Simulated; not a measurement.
Task: Md3+, 98 electrons, occupied as [Rn] 5f11.75 7p0.25 (fractional occupations, a model configuration). Calculated with a radial shooting solver on a logarithmic mesh with Libxc functionals: Dirac Kohn-Sham, LDA (Slater exchange, VWN5 correlation), spin-unpolarised, spherical densities, point nucleus; open shells fill j = l - 1/2 first. Some entries of the table are withheld. Estimate them.

| orbital | occ. | eigenvalue (Ry) | <r^2> (bohr^2) | <r> (bohr) |
|---|---|---|---|---|
| 1s1/2 | 2 | -10743.26 | 0.0001979 | 0.01178 |
| 2s1/2 | 2 | -2083.263 | 0.002870 | 0.04855 |
| 2p1/2 | 2 | -2013.813 | 0.001934 | 0.03876 |
| 2p3/2 | 4 | -1560.796 | 0.003090 | 0.05032 |
| 3s1/2 | 2 | -542.5431 | 0.01869 | 0.1272 |
| 3p1/2 | 2 | (1) | 0.01663 | 0.1188 |
| 3p3/2 | 4 | (2) | 0.02266 | 0.1395 |
| 3d3/2 | 4 | -356.8542 | 0.01679 | 0.1196 |
| 3d5/2 | 6 | -336.5062 | 0.01836 | 0.1255 |
| 4s1/2 | 2 | -147.0029 | (3) | (4) |
| 4p1/2 | 2 | -132.5481 | 0.08396 | 0.2712 |
| 4p3/2 | 4 | -103.3695 | 0.1096 | 0.3106 |
| 4d3/2 | 4 | -81.11066 | 0.1064 | 0.3039 |
| 4d5/2 | 6 | -75.97295 | 0.1141 | 0.3150 |
| 4f5/2 | 6 | -46.61065 | 0.1025 | 0.2971 |
| 4f7/2 | 8 | -45.17444 | 0.1061 | 0.3024 |
| 5s1/2 | 2 | -35.76361 | 0.3452 | 0.5554 |
| 5p1/2 | 2 | -29.77422 | 0.3674 | 0.5717 |
| 5p3/2 | 4 | -22.09547 | 0.4806 | 0.6541 |
| 5d3/2 | 4 | -13.47610 | 0.5769 | 0.7126 |
| 5d5/2 | 6 | -12.34514 | 0.6229 | 0.7405 |
| 6s1/2 | 2 | -6.87447 | 1.643 | 1.213 |
| 6p1/2 | 2 | -5.05385 | 2.015 | 1.339 |
| 6p3/2 | 4 | -3.80395 | 2.839 | 1.590 |
| 5f5/2 | 6 | -2.85480 | 1.239 | 1.014 |
| 5f7/2 | 5.75 | -2.68572 | 1.319 | 1.045 |
| 7p1/2 | 0.25 | -1.48271 | 12.07 | 3.294 |
| 7p3/2 | 0 | -1.27931 | 15.68 | 3.757 |

Result: 
(1) 3p1/2 eigenvalue (Ry): -511.1791
(2) 3p3/2 eigenvalue (Ry): -404.2528
(3) 4s1/2 <r^2> (bohr^2): 0.08513
(4) 4s1/2 <r> (bohr): 0.2743

Time and hardware: the run behind this needed 0.25 s (wall time) on one thread (processor not recorded).
